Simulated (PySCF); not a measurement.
Input for PySCF (methylamine with one C–H bond stretched by a factor of 1.3, not its equilibrium structure):
```python
from pyscf import gto, scf, dft

mol = gto.Mole()
mol.atom = '''
    C     0.060157    0.700592   -0.001314
    N     0.039662   -0.751725    0.002997
    H    -0.934520    1.169431   -0.017954
    H    -0.463987   -1.092953    0.815181
    H    -0.439056   -1.098165   -0.821958
    H     0.743802    1.145611    1.156502
    H     0.612946    1.037289   -0.877677
'''
mol.basis = 'def2-tzvp'
mol.charge = 0
mol.spin = 0
mol.verbose = 4
mol.build()

mf = dft.RKS(mol)
mf.xc = 'r2scan'
mf = mf.density_fit(auxbasis='def2-universal-jkfit')
mf.kernel()
```

### Question
What does this run give for the total energy, HOMO-LUMO gap, number of basis functions, HOMO energy?

### Answer

The total energy is -95.7965 Eh. The HOMO-LUMO gap comes out as 6.18 eV and the number of basis functions is 92. The HOMO energy comes out as -5.65 eV.

### Question
Roughly what does it cost on one core?

### Answer
very roughly 30 core-seconds.
